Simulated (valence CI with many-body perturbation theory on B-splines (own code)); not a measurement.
**Forbidden lines of Hs LVIII**

Level of theory: configuration interaction combined with many-body perturbation theory (CI+MBPT): five valence electrons over a frozen Dirac-Fock core [Kr] 4d10, radial functions for each j: 7 s, 7 p, 7 d, 7 f, 4 g, 2 h, with the one-electron correlation potential Σ1, the two-electron term Σ2, the three-electron term Σ3, Breit, model QED; selected CI, second order for the rest (own B-spline code, finite nucleus).

The last digits are not significant, and no measured levels were compared; by estimate large intervals hold to a few tenths of a per cent, small ones and those within an open d or f shell to about a per cent. Among the levels kept, up to 460 cm⁻¹ of a level comes from second order outside the variational space, and about a tenth of that is noise between levels of different J, which matters for small intervals. Only levels of the ground parity were solved; by the run's estimate the other parity begins above the list, which can be wrong where configurations are misplaced. The start configuration was taken from a lighter ion of the sequence.

Lines 51 to 100 of 120 in falling wavelength, among levels below 689870 cm⁻¹, chosen from the decays that carry over 1 % of a level's rate. Wavelengths and rates use the calculated energies. Electric multipoles are in the length gauge, E1 and E2 with the static RPA response of the core. Weak lines are less certain than strong ones. Lines between different terms over intervals too small for the method are left out, as are lines whose strength nearly cancels. Branching is blank where the lifetime is uncertain.

Levels are named by their leading jj configuration (3d3/2^4 stands for four electrons in 3d with j = 3/2), which in mixed levels can hold well under half, so a name can repeat and another be missing. Letters in brackets count levels of one name in rising energy.

| λ vac (nm) | Upper | Lower | Type | A (s⁻¹) | Branch % |
| --- | --- | --- | --- | --- | --- |
| 43.58 | (4f5/2^3 4f7/2^2) J=5/2 [b] | (4f5/2^4 4f7/2) J=7/2 [b] | M1 | 6.99e+04 | 10.9 |
| 43.15 | (4f5/2^3 4f7/2^2) J=11/2 [a] | (4f5/2^4 4f7/2) J=11/2 [a] | M1 | 1.76e+05 | 35.7 |
| 42.93 | (4f5/2^3 4f7/2^2) J=13/2 [a] | (4f5/2^4 4f7/2) J=13/2 | M1 | 2.68e+05 | 62.7 |
| 42.75 | (4f5/2^3 4f7/2^2) J=11/2 [b] | (4f5/2^4 4f7/2) J=9/2 [b] | M1 | 1.34e+04 |  |
| 41.97 | (4f5/2^3 4f7/2^2) J=7/2 [b] | (4f5/2^4 4f7/2) J=7/2 [b] | M1 | 5.83e+04 | 16.2 |
| 41.80 | (4f5/2^3 4f7/2^2) J=13/2 [a] | (4f5/2^4 4f7/2) J=11/2 [a] | M1 | 1.48e+05 | 34.7 |
| 41.65 | (4f5/2^3 4f7/2^2) J=5/2 [c] | (4f5/2^4 4f7/2) J=5/2 [b] | M1 | 3.59e+04 | 18.0 |
| 41.37 | (4f5/2^3 4f7/2^2) J=9/2 [b] | (4f5/2^4 4f7/2) J=7/2 [b] | M1 | 8.75e+04 | 22.4 |
| 41.01 | (4f5/2^4 4f7/2) J=7/2 [a] | (4f5/2^5) J=5/2 | M1 | 5.30e+05 | 100.0 |
| 40.87 | (4f5/2^3 4f7/2^2) J=11/2 [a] | (4f5/2^4 4f7/2) J=9/2 [a] | M1 | 2.94e+05 | 59.5 |
| 40.03 | (4f5/2^3 4f7/2^2) J=15/2 [a] | (4f5/2^4 4f7/2) J=15/2 | M1 | 4.16e+05 | 88.7 |
| 39.78 | (4f5/2^3 4f7/2^2) J=9/2 [d] | (4f5/2^4 4f7/2) J=9/2 [b] | M1 | 1.30e+04 | 3.2 |
| 39.71 | (4f5/2^3 4f7/2^2) J=11/2 [c] | (4f5/2^4 4f7/2) J=9/2 [b] | M1 | 1.09e+05 | 28.0 |
| 39.56 | (4f5/2^4 4f7/2) J=7/2 [c] | (4f5/2^4 4f7/2) J=5/2 [a] | M1 | 2.93e+03 | 9.8 |
| 39.37 | (4f5/2^3 4f7/2^2) J=9/2 [c] | (4f5/2^4 4f7/2) J=7/2 [b] | M1 | 1.63e+05 | 61.5 |
| 38.87 | (4f5/2^4 4f7/2) J=5/2 [a] | (4f5/2^5) J=5/2 | M1 | 4.55e+05 | 100.0 |
| 38.49 | (4f5/2^3 4f7/2^2) J=3/2 [a] | (4f5/2^4 4f7/2) J=1/2 | M1 | 3.88e+05 | 57.1 |
| 38.03 | (4f5/2^3 4f7/2^2) J=1/2 | (4f5/2^4 4f7/2) J=1/2 | M1 | 1.07e+05 | 15.1 |
| 37.91 | (4f5/2^3 4f7/2^2) J=13/2 [a] | (4f5/2^4 4f7/2) J=15/2 | M1 | 4.67e+03 | 1.1 |
| 37.64 | (4f5/2^4 4f7/2) J=3/2 [a] | (4f5/2^5) J=5/2 | M1 | 2.77e+05 | 100.0 |
| 37.56 | (4f5/2^4 4f7/2) J=7/2 [c] | (4f5/2^4 4f7/2) J=7/2 [a] | M1 | 1.70e+03 | 5.7 |
| 37.55 | (4f5/2^3 4f7/2^2) J=5/2 [a] | (4f5/2^4 4f7/2) J=3/2 [a] | M1 | 2.93e+05 | 28.3 |
| 37.47 | (4f5/2^3 4f7/2^2) J=17/2 [a] | (4f5/2^4 4f7/2) J=15/2 | M1 | 3.32e+05 | 100.0 |
| 37.30 | (4f5/2^3 4f7/2^2) J=15/2 [b] | (4f5/2^4 4f7/2) J=13/2 | M1 | 2.20e+05 | 99.7 |
| 36.40 | (4f5/2^3 4f7/2^2) J=5/2 [a] | (4f5/2^4 4f7/2) J=5/2 [a] | M1 | 3.99e+05 | 38.6 |
| 36.25 | (4f5/2^3 4f7/2^2) J=9/2 [a] | (4f5/2^4 4f7/2) J=7/2 [a] | M1 | 8.88e+05 | 91.9 |
| 36.15 | (4f5/2^3 4f7/2^2) J=9/2 [d] | (4f5/2^4 4f7/2) J=7/2 [b] | M1 | 4.76e+04 | 11.6 |
| 36.10 | (4f5/2^3 4f7/2^2) J=7/2 [b] | (4f5/2^4 4f7/2) J=9/2 [a] | M1 | 2.76e+05 | 76.6 |
| 35.89 | (4f5/2^3 4f7/2^2) J=11/2 [b] | (4f5/2^4 4f7/2) J=13/2 | M1 | 2.43e+04 |  |
| 35.81 | (4f5/2^3 4f7/2^2) J=13/2 [b] | (4f5/2^4 4f7/2) J=13/2 | M1 | 5.34e+04 | 21.8 |
| 35.74 | (4f5/2^3 4f7/2^2) J=3/2 [a] | (4f5/2^4 4f7/2) J=3/2 [a] | M1 | 2.27e+05 | 33.4 |
| 35.73 | (4f5/2^3 4f7/2^2) J=9/2 [c] | (4f5/2^4 4f7/2) J=11/2 [a] | M1 | 6.71e+04 | 25.2 |
| 35.65 | (4f5/2^3 4f7/2^2) J=9/2 [b] | (4f5/2^4 4f7/2) J=9/2 [a] | M1 | 1.48e+05 | 37.9 |
| 35.35 | (4f5/2^3 4f7/2^2) J=1/2 | (4f5/2^4 4f7/2) J=3/2 [a] | M1 | 6.01e+05 | 84.9 |
| 35.32 | (4f5/2^3 4f7/2^2) J=5/2 [c] | (4f5/2^4 4f7/2) J=7/2 [b] | M1 | 5.93e+04 | 29.7 |
| 35.09 | (4f5/2^3 4f7/2^2) J=11/2 [b] | (4f5/2^4 4f7/2) J=11/2 [a] | M1 | 1.14e+05 |  |
| 35.06 | (4f5/2^3 4f7/2^2) J=7/2 [a] | (4f5/2^4 4f7/2) J=5/2 [a] | M1 | 5.22e+05 | 65.4 |
| 35.02 | (4f5/2^3 4f7/2^2) J=13/2 [b] | (4f5/2^4 4f7/2) J=11/2 [a] | M1 | 1.50e+04 | 6.1 |
| 35.01 | (4f5/2^4 4f7/2) J=1/2 | (4f5/2^5) J=5/2 | E2 | 5.68e+01 | 14.7 |
| 34.92 | (4f5/2^3 4f7/2^2) J=13/2 [c] | (4f5/2^4 4f7/2) J=13/2 | M1 | 3.16e+03 | 2.1 |
| 34.70 | (4f5/2^3 4f7/2^2) J=3/2 [a] | (4f5/2^4 4f7/2) J=5/2 [a] | M1 | 5.78e+04 | 8.5 |
| 34.70 | (4f5/2^3 4f7/2^2) J=5/2 [a] | (4f5/2^4 4f7/2) J=7/2 [a] | M1 | 3.35e+05 | 32.4 |
| 34.16 | (4f5/2^3 4f7/2^2) J=13/2 [c] | (4f5/2^4 4f7/2) J=11/2 [a] | M1 | 1.26e+05 | 82.0 |
| 34.16 | (4f5/2^3 4f7/2^2) J=9/2 [c] | (4f5/2^4 4f7/2) J=9/2 [a] | M1 | 1.21e+04 | 4.5 |
| 33.57 | (4f5/2^3 4f7/2^2) J=11/2 [b] | (4f5/2^4 4f7/2) J=9/2 [a] | M1 | 2.01e+04 |  |
| 33.48 | (4f5/2^3 4f7/2^2) J=7/2 [a] | (4f5/2^4 4f7/2) J=7/2 [a] | M1 | 1.92e+05 | 24.1 |
| 33.23 | (4f5/2^3 4f7/2^2) J=19/2 | (4f5/2^4 4f7/2) J=15/2 | E2 | 1.43e+01 | 2.8 |
| 33.06 | (4f5/2^3 4f7/2^2) J=9/2 [d] | (4f5/2^4 4f7/2) J=11/2 [a] | M1 | 1.75e+05 | 42.8 |
| 33.01 | (4f5/2^3 4f7/2^2) J=11/2 [c] | (4f5/2^4 4f7/2) J=11/2 [a] | M1 | 3.28e+04 | 8.4 |
| 32.83 | (4f5/2^3 4f7/2^2) J=5/2 [b] | (4f5/2^4 4f7/2) J=3/2 [a] | M1 | 1.48e+05 | 23.1 |

Timing: the run behind this took 14 min (wall time) on one thread of Arm Neoverse N1. The host was shared with other jobs.
